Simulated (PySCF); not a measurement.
trans-PtH(PF3)2(CN), CHF6NP2Pt (singlet state).
Bonds: Pt1–P3, Pt1–C7, Pt1–P9, P3–F4, P3–F5, P3–F6, C7–N8, P9–F10, P9–F11, P9–F12. Hydrogens: H2 on Pt1.

Method: PBE0-D3(BJ)/def2-SVP geometry optimisation, gas phase, def2 core potentials past Kr (PySCF 2.14.0); density fitting, grid level 1; the optimiser is geomeTRIC in internal coordinates, started from a GFN2-xTB structure with every atom displaced at random (about 0.03 Å).

Step 1: E = -40629.3451 eV
```
atom  x, y, z in Å  |  force x, y, z in eV/Å
Pt1     0.4908   -0.0413    0.0083   -0.772   0.863  -0.025
H2      2.1236   -0.0496   -0.0222   -0.484   0.037   0.031
P3      0.2681    2.2246   -0.0187    2.234   0.533   0.004
F4      1.5914    3.1579   -0.0599   -1.305  -0.914   0.013
F5     -0.4236    2.8492    1.2251   -0.254   0.049   0.280
F6     -0.5346    2.8903   -1.1718   -0.225  -0.027  -0.236
C7     -1.6047   -0.0293    0.0230    0.864  -0.001   0.012
N8     -2.7651   -0.0292    0.0228   -0.318   0.019   0.002
P9      0.3240   -2.2112    0.0336    0.198  -1.264  -0.589
F10    -0.4969   -2.8660    1.1962    0.131   0.125  -0.031
F11     1.5863   -3.1641    0.0254   -0.359   0.324   0.086
F12    -0.4439   -2.8140   -1.2109    0.288   0.255   0.452
```

Step 2: E = -40629.4963 eV
```
atom  x, y, z in Å  |  force x, y, z in eV/Å
Pt1     0.3817   -0.0082    0.0044   -0.071   0.434  -0.025
H2      2.0033    0.0576   -0.0207   -0.180  -0.095   0.013
P3      0.3392    2.2373   -0.0134   -0.313  -0.780   0.094
F4      1.6559    3.0634   -0.0582    0.376   0.312  -0.009
F5     -0.3541    2.8787    1.2317   -0.010   0.158   0.057
F6     -0.4536    2.9089   -1.1793   -0.030   0.117  -0.077
C7     -1.6743   -0.0791    0.0249   -0.404   0.048  -0.003
N8     -2.8411   -0.1196    0.0286    0.528   0.019   0.003
P9      0.3194   -2.2176    0.0171    0.102  -0.064  -0.100
F10    -0.4676   -2.8758    1.1982    0.079  -0.075  -0.022
F11     1.6281   -3.0885    0.0326   -0.185   0.034  -0.008
F12    -0.4213   -2.8398   -1.2151    0.109  -0.107   0.077
```

Step 3: E = -40629.5211 eV
```
atom  x, y, z in Å  |  force x, y, z in eV/Å
Pt1     0.3511   -0.0005    0.0018   -0.014  -0.051  -0.014
H2      1.9664   -0.0216   -0.0204   -0.025   0.074   0.003
P3      0.3280    2.2297   -0.0078   -0.180  -0.276   0.067
F4      1.6543    3.0524   -0.0564    0.198   0.148   0.001
F5     -0.3578    2.8939    1.2329    0.032   0.057  -0.011
F6     -0.4566    2.9117   -1.1769    0.010   0.039  -0.012
C7     -1.6947   -0.0289    0.0234   -0.271   0.073  -0.005
N8     -2.8596   -0.0443    0.0289    0.220  -0.013   0.004
P9      0.3322   -2.2236    0.0097    0.033   0.018   0.004
F10    -0.4247   -2.9044    1.1970   -0.010  -0.030   0.021
F11     1.6579   -3.0608    0.0326    0.005   0.034  -0.021
F12    -0.3813   -2.8864   -1.2137    0.002  -0.072  -0.037
```

Step 4: E = -40629.5317 eV
```
atom  x, y, z in Å  |  force x, y, z in eV/Å
Pt1     0.3016    0.0038   -0.0010    0.006  -0.121  -0.001
H2      1.9134    0.0194   -0.0208    0.038  -0.013  -0.001
P3      0.3386    2.2235   -0.0017    0.004   0.202   0.020
F4      1.6953    3.0154   -0.0544   -0.117  -0.119   0.011
F5     -0.3214    2.9269    1.2331    0.049  -0.013  -0.021
F6     -0.4208    2.9323   -1.1741    0.032  -0.004   0.014
C7     -1.7437   -0.0341    0.0217    0.066   0.045  -0.010
N8     -2.9058   -0.0583    0.0296   -0.108  -0.009   0.005
P9      0.3299   -2.2286    0.0032   -0.017   0.058   0.045
F10    -0.3985   -2.9304    1.1968   -0.031   0.000   0.017
F11     1.6815   -3.0189    0.0312    0.114  -0.002  -0.015
F12    -0.3546   -2.9337   -1.2127   -0.036  -0.024  -0.063
```

Problem. Estimate the geometry and energy of step 5. (The exact step hangs on the optimiser's Hessian estimate; all steps are aligned on step 4, rigid shifts and turns removed.)

Solution. E = -40629.5358 eV, largest force 0.169 eV/Å
```
atom  x, y, z in Å  |  force x, y, z in eV/Å
Pt1     0.2773    0.0019   -0.0022   -0.035  -0.145   0.004
H2      1.8889    0.0060   -0.0211    0.036   0.005  -0.001
P3      0.3344    2.2214    0.0014   -0.023   0.168  -0.004
F4      1.7041    2.9850   -0.0542   -0.009  -0.056   0.003
F5     -0.3057    2.9433    1.2360    0.017  -0.034  -0.021
F6     -0.4088    2.9442   -1.1733    0.009  -0.016   0.033
C7     -1.7697   -0.0216    0.0194    0.108   0.023  -0.008
N8     -2.9319   -0.0400    0.0281   -0.117  -0.004   0.004
P9      0.3344   -2.2323    0.0013   -0.021   0.096   0.031
F10    -0.3793   -2.9445    1.1985   -0.005  -0.011  -0.009
F11     1.7064   -2.9886    0.0298    0.056  -0.011  -0.003
F12    -0.3347   -2.9576   -1.2127   -0.016  -0.013  -0.027
```

The energy changes by -0.0041 eV. The first-order estimate −F·Δx gives -0.0056 eV and the mean of the old and new forces, exact on a quadratic surface, -0.0039 eV. The step makes an angle of 80° with the force vector and moves no atom by more than 0.039 Å.

What follows is the cost of the whole optimisation. Time: 9.9 min; peak memory 0.94 GiB. Hardware: an Arm Neoverse V2 with one thread, shared host with 96 logical CPUs at a one-minute load of 56.
